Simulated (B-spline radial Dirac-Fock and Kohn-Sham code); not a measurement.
The computed values come from a radial atomic solver: Dirac-Fock densities.

Q: This computed X-ray form factor belongs to an atom or ion in its tabulated ground configuration. Which?

```
sin θ/λ (Å⁻¹)      f₀
         0.05  14.998
         0.07  14.996
         0.11  14.991
         0.13  14.987
         0.26  14.949
         0.32  14.924
          0.4  14.881
         1.22  13.956
         1.52  13.438
```

A: Lr⁸⁸⁺, with 15 electrons in [Ne] 3s2 3p3. f₀ tends to the number of electrons as s goes to zero, which the first rows give only roughly, and the rate of fall reflects the nuclear charge, 103.
